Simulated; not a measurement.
The numbers below are computed, except where a source is named.
Correlation energies from several functionals, in hartree. Species: Mc [Rn] 5f14 6d10 7s2 7p3; Bh [Rn] 5f14 6d5 7s2; Ar3+ [Ne] 3s2 3p3; Lu3+ [Xe] 4f14. Code: a radial shooting solver on a logarithmic mesh with Libxc functionals. Model: non-relativistic Kohn-Sham, PBE, spin-polarised, spherical densities, point nucleus. Every spin shell is full or empty, so the densities are truly spherical. Functionals are evaluated on that one density, not self-consistently.

functional	Mc	Bh	Ar3+	Lu3+
PW92	-12.518	-11.543	-1.2300	-7.1118
PZ	-12.535	-11.554	-1.2234	-7.1156
Wigner	-6.1785	-5.7123	-0.71119	-3.7002
P86	-8.5161	-7.8097	-0.64586	-4.6448
PW91	-8.1368	-7.4601	-0.62622	-4.4393
AM05	-11.885	-10.947	-1.1158	-6.6859
OP (B88)	-6.3060	-5.8187	-0.59355	-3.6441
TPSS	-7.6107	-6.9725	-0.57075	-4.1284
revTPSS	-7.6634	-7.0227	-0.58411	-4.1632
B95	-9.5406	-8.7275	-0.67747	-5.1370
Tao-Mo	-7.4853	-6.8544	-0.51868	-4.0325

Run times: 4 timed runs behind this took 0.19 to 0.55 s of wall time each, on one thread (processor not recorded).
